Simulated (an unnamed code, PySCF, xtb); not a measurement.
Energy difference R1 → P1, each structure at its B3LYP-D3(BJ)/def2-TZVP stationary point, reached from a drawn start; harmonic modes at that level show minima.
R1, H8O2Si2 (SMILES O.[SiH3]O[SiH3]) (charge 0, multiplicity 1):
```
atom    x (Å)    y (Å)    z (Å)
----  -------  -------  -------
Si     1.2508   1.0023   0.2581
O     -0.1811   0.1917   0.0903
Si    -1.7841   0.4880  -0.1669
H      1.9273   1.0993  -1.0513
H      0.9764   2.3622   0.7789
H      2.0884   0.2554   1.2170
H     -2.5194  -0.7539   0.1452
H     -2.0096   0.8709  -1.5782
H     -2.2346   1.5860   0.7185
O      0.9522  -2.4731  -0.4916
H      1.1204  -2.9247   0.3412
H      0.4133  -1.7042  -0.2614
```
P1, H8O2Si2 (SMILES O[SiH3].O[SiH3]) (charge 0, multiplicity 1, Z-matrix in Å and degrees):
```
O
H 1 0.9603
Si 1 1.6578 2 118.55
H 3 1.4743 1 105.72 2 177.42
H 3 1.4825 4 110.20 1 -120.56
H 3 1.4834 4 110.28 5 -119.52
Si 1 2.9888 2 103.63 3 -126.33
O 7 1.6587 2 163.72 1 172.77
H 8 0.9597 7 118.33 2 79.34
H 7 1.4714 8 104.97 9 -178.75
H 7 1.4831 10 111.44 8 -119.31
H 7 1.4840 10 111.34 11 -121.43
```

| level | reaction energy (meV) | minus CCSD(T)/aug-cc-pV(T+d)Z |
|---|---|---|
| GFN2-xTB | 111.9 | -143.3 |
| HF/aug-cc-pV(Q+d)Z | 269.8 | 14.7 |
| SVWN5/def2-TZVPPD | 192.5 | -62.6 |
| PBE/def2-TZVPPD | 202.1 | -53.0 |
| PBE-D3(BJ)/def2-TZVPPD | 210.3 | -44.8 |
| PBE-D4/def2-TZVPPD | 215.1 | -40.1 |
| BLYP-D3(BJ)/def2-TZVPPD | 248.1 | -7.0 |
| BLYP-D4/def2-TZVPPD | 250.8 | -4.3 |
| revPBE-D3(BJ)/def2-TZVPPD | 221.0 | -34.2 |
| r2SCAN/def2-TZVPPD | 212.4 | -42.7 |
| r2SCAN-D4/def2-TZVPPD | 216.4 | -38.7 |
| B3LYP/def2-TZVPPD | 236.3 | -18.8 |
| B3LYP-D4/def2-TZVPPD | 256.1 | 1.0 |
| BHLYP-D4/def2-TZVPPD | 269.8 | 14.7 |
| CAM-B3LYP-D4/def2-TZVPPD | 249.7 | -5.4 |
| wB97M-V/def2-TZVPPD | 213.0 | -42.2 |
| B2PLYP/def2-TZVPPD | 245.1 | -10.0 |
| MP2/aug-cc-pV(D+d)Z | 218.6 | -36.5 |
| MP2/aug-cc-pV(T+d)Z | 258.9 | 3.7 |
| CCSD(T)/aug-cc-pV(T+d)Z | 255.1 | 0.0 |

 The comparison column counts from a level with limits of its own.

P less R. No zero-point or thermal terms. One arrangement of each flexible species, with no search for the lowest. No counterpoise correction.

Cores are frozen in the correlated methods.

The values were computed with the unnamed code with Gaussian orbitals; PySCF for the D3/D4 terms; xtb for the GFN methods. No computed number here is a measurement.
